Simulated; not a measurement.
# Molecular dynamics of Si16F, charge -1

input.yaml

```yaml
accuracy: low
crystal:
  lattice:
    - [0.0, 5.43, 5.43]
    - [5.43, 0.0, 5.43]
    - [5.43, 5.43, 0.0]
  atoms:
    - { symbol: Si, position: [0.00350092, 0.00350451, -0.01054555] }
    - { symbol: Si, position: [0.12979373, 0.12978858, 0.11517776] }
    - { symbol: Si, position: [0.00443698, 0.00468161, 0.48821954] }
    - { symbol: Si, position: [0.12959165, 0.12961222, 0.61113691] }
    - { symbol: Si, position: [0.00435944, 0.50288702, -0.01017883] }
    - { symbol: Si, position: [0.12977672, 0.62520811, 0.11518853] }
    - { symbol: Si, position: [0.00437088, 0.50262423, 0.48824544] }
    - { symbol: Si, position: [0.12847876, 0.62876685, 0.61390357] }
    - { symbol: Si, position: [0.50290796, 0.00445885, -0.01033923] }
    - { symbol: Si, position: [0.62521107, 0.12977427, 0.11518169] }
    - { symbol: Si, position: [0.50262249, 0.0044764, 0.48827925] }
    - { symbol: Si, position: [0.62844929, 0.1291982, 0.61369411] }
    - { symbol: Si, position: [0.5029091, 0.5029242, -0.01040199] }
    - { symbol: Si, position: [0.62832644, 0.62844102, 0.11467845] }
    - { symbol: Si, position: [0.5030577, 0.50371987, 0.4891859] }
    - { symbol: Si, position: [0.62836456, 0.62848779, 0.61361246] }
    - { symbol: F, position: [0.75436501, 0.75403267, 0.7376888] }
total_charge: -1
basis:
  ecutwfc: 420.0
kpoints:
  mp_grid: { grid: [2, 2, 2] }
hamiltonian:
  xc: pbesol
  pseudopotentials: { kind: paw, paw: { folder: soft_1 } }
scf:
  occupations: { method: fermi_dirac, width: 0.05 }
  lower_state_search: "off"
md:
  timestep: 2
  n_steps: 300
  ensemble: nvt_nose_hoover
  temperature: 1200.0
  initial_velocities: maxwell_boltzmann
  seed: 486054
  nose_hoover: { tau: 50.0, chain_length: 5 }
```

Launched with:

```bash
$ dft run input.yaml --threads 1 --pin off --max-ram 3072MiB --backend cpu --events-out ev --progress --plain --runs-dir out
```

It starts from a relaxed structure.

Output, in part (step lines):

```
md step     0: t =     0.00 fs  T =  1200.0 K  F+E_penalty+E_count = -10735.10534518 eV  E_kin = 2.481792 eV  conserved = -10732.62355320 eV  (12 SCF iters)
md step     1: t =     2.00 fs  T =  1178.1 K  F+E_penalty+E_count = -10735.05970064 eV  E_kin = 2.436405 eV  conserved = -10732.62331345 eV  (8 SCF iters)
md step     2: t =     4.00 fs  T =  1114.1 K  F+E_penalty+E_count = -10734.92632983 eV  E_kin = 2.304119 eV  conserved = -10732.62241621 eV  (8 SCF iters)
md step     3: t =     6.00 fs  T =  1015.2 K  F+E_penalty+E_count = -10734.71969598 eV  E_kin = 2.099656 eV  conserved = -10732.62094267 eV  (8 SCF iters)
md step     4: t =     8.00 fs  T =   892.8 K  F+E_penalty+E_count = -10734.46310949 eV  E_kin = 1.846522 eV  conserved = -10732.61909735 eV  (8 SCF iters)
md step     5: t =    10.00 fs  T =   761.0 K  F+E_penalty+E_count = -10734.18560793 eV  E_kin = 1.573769 eV  conserved = -10732.61714389 eV  (5 SCF iters)
md step     6: t =    12.00 fs  T =   634.4 K  F+E_penalty+E_count = -10733.91797095 eV  E_kin = 1.312005 eV  conserved = -10732.61532700 eV  (4 SCF iters)
md step     7: t =    14.00 fs  T =   526.8 K  F+E_penalty+E_count = -10733.68874316 eV  E_kin = 1.089415 eV  conserved = -10732.61389937 eV  (4 SCF iters)
[... lines left out ...]
md step   300: t =   600.00 fs  T =  1396.5 K  F+E_penalty+E_count = -10732.26490989 eV  E_kin = 2.888119 eV  conserved = -10732.60902306 eV  (8 SCF iters)
```

The steps, from the saved trajectory:

| time (fs) | T (K) | potential energy less start (eV) | conserved less start (meV/atom) |
| --- | --- | --- | --- |
| 0.0 | 1200 | 0.000 | 0.00 |
| 20.0 | 401 | 1.700 | 0.59 |
| 40.0 | 801 | 1.161 | 0.25 |
| 60.0 | 361 | 2.361 | 0.55 |
| 80.0 | 773 | 1.753 | 0.44 |
| 100.0 | 1005 | 1.585 | 0.48 |
| 120.0 | 780 | 2.386 | 0.65 |
| 140.0 | 1219 | 1.810 | 0.33 |
| 160.0 | 805 | 2.970 | 0.82 |
| 180.0 | 1316 | 2.227 | 0.62 |
| 200.0 | 1020 | 3.076 | 0.97 |
| 220.0 | 1542 | 2.181 | 0.44 |
| 240.0 | 897 | 3.571 | 0.87 |
| 260.0 | 1882 | 1.708 | 0.48 |
| 280.0 | 932 | 3.538 | 1.00 |
| 300.0 | 1355 | 2.497 | 0.58 |
| 320.0 | 944 | 3.072 | 0.78 |
| 340.0 | 934 | 2.742 | 0.74 |
| 360.0 | 1071 | 1.968 | 0.43 |
| 380.0 | 913 | 1.924 | 0.39 |
| 400.0 | 931 | 1.741 | 0.43 |
| 420.0 | 858 | 1.897 | 0.61 |
| 440.0 | 1086 | 1.575 | 0.48 |
| 460.0 | 848 | 2.310 | 0.64 |
| 480.0 | 1278 | 1.856 | 0.40 |
| 500.0 | 778 | 3.307 | 0.84 |
| 520.0 | 1193 | 2.755 | 0.56 |
| 540.0 | 979 | 3.401 | 0.87 |
| 560.0 | 1335 | 2.857 | 0.76 |
| 580.0 | 1244 | 3.132 | 0.83 |
| 600.0 | 1396 | 2.840 | 0.85 |

All steps were run. The conserved energy stayed within 1 meV per atom of its start (net change 0.85 meV per atom), so the integration is sound. The mean temperature of the second half is 12 % below the set value. A run of 0.6 ps of so small a system gives no equilibrium averages. Limits of this set-up: coarse k mesh, PAW files made for another functional, low accuracy level, charged cell in a uniform background, uncorrected.

Mean squared displacements from the first frame to the last, about the centre of mass: Si 0.08 Å², F 0.09 Å².

Last frame:

```xyz
17
Lattice="0.0000 5.4300 5.4300 5.4300 0.0000 5.4300 5.4300 5.4300 0.0000" Properties=species:S:1:pos:R:3
Si -0.109 -0.098 -0.172
Si 1.363 1.404 1.134
Si 2.764 2.865 0.078
Si 4.138 4.379 1.618
Si 2.322 0.180 2.717
Si 3.995 1.203 4.138
Si 5.414 2.562 2.526
Si 6.562 4.263 3.982
Si 0.027 2.461 2.726
Si 1.449 3.849 3.999
Si 2.697 5.522 2.963
Si 4.110 6.861 4.243
Si 2.781 2.604 5.584
Si 4.106 3.838 7.049
Si 5.233 5.135 5.587
Si 6.817 6.431 6.781
F 8.099 8.390 8.145
```

Run time: 10 min on 1 thread of AMD EPYC 9R45 96-Core Processor (Zen 5) (shared host), peak memory 0.68 GiB.
